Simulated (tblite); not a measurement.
Start geometry of `CS(=O)(=O)CC#C[SiH2][SiH3]` from a force field or distance geometry (Å):
```
atom  x, y, z in Å
C1     1.936   -0.725   -1.851
S2     2.667   -0.444   -0.267
O3     3.957   -1.148   -0.259
O4     2.623    0.984    0.010
C5     1.599   -1.312    0.899
C6     0.221   -0.809    0.774
C7    -0.901   -0.398    0.689
Si8   -2.648    0.258    0.571
Si9   -2.925    2.095    1.923
H10    1.802   -1.797   -1.998
H11    0.964   -0.211   -1.899
H12    2.595   -0.317   -2.607
H13    1.654   -2.376    0.668
H14    2.009   -1.145    1.891
H15   -3.609   -0.813    0.961
H16   -2.945    0.601   -0.840
H17   -4.330    2.600    1.845
H18   -2.029    3.202    1.511
H19   -2.648    1.763    3.350
```

Q: What comes out of this run: tblite, GFN2-xTB geometry optimisation, gas phase?

A: 
```
atom  x, y, z in Å
C1     1.7786   -0.7117   -1.8265
S2     2.6076   -0.4133   -0.2409
O3     3.9051   -1.0327   -0.2724
O4     2.5418    0.9884    0.0585
C5     1.5761   -1.3340    0.9684
C6     0.2274   -0.8710    0.8415
C7    -0.8927   -0.4537    0.6799
Si8   -2.5876    0.2677    0.4924
Si9   -2.8297    2.0931    1.8881
H10    1.8391   -1.7691   -2.0468
H11    0.7534   -0.3809   -1.7255
H12    2.2983   -0.1347   -2.5806
H13    1.6899   -2.3894    0.7309
H14    1.9950   -1.1169    1.9492
H15   -3.5074   -0.8486    0.7618
H16   -2.7016    0.5641   -0.9458
H17   -4.2022    2.6108    1.8331
H18   -1.9366    3.1913    1.5186
H19   -2.5643    1.7500    3.2877
```

The energy falls by 0.180 eV over 68 L-BFGS steps, the largest force on an atom goes from 1.95 to 0.010 eV/Å, and the atoms move by 0.161 Å rms after alignment. The bond that changes most is C1–S2 (S-methyl carbon to sulfonyl sulfur), which lengthens by 0.047 Å. Bonds longer at the end by more than 0.005 Å: 4 of 18; shorter: 11. Among the angles that change most is Si9–Si8–H15, from 110.1° to 115.0°. Among the dihedrals that turn most is H10–C1–S2–C5, from -53° to -64°. Rotational constants go from 2330, 348.8, 336.0 to 2248, 367.2, 353.0 MHz. The orientation of the end geometry is arbitrary; only internal coordinates are fixed.

On an Arm Neoverse N1 with one thread, no GPU, shared host with 64 logical CPUs at a one-minute load of 59, this took 1.2 s wall.

Its lowest GFN2-xTB frequency is 1i cm⁻¹, too small to tell a flat minimum from a shallow saddle. The numbers are those of one conformer.

These are computed values.
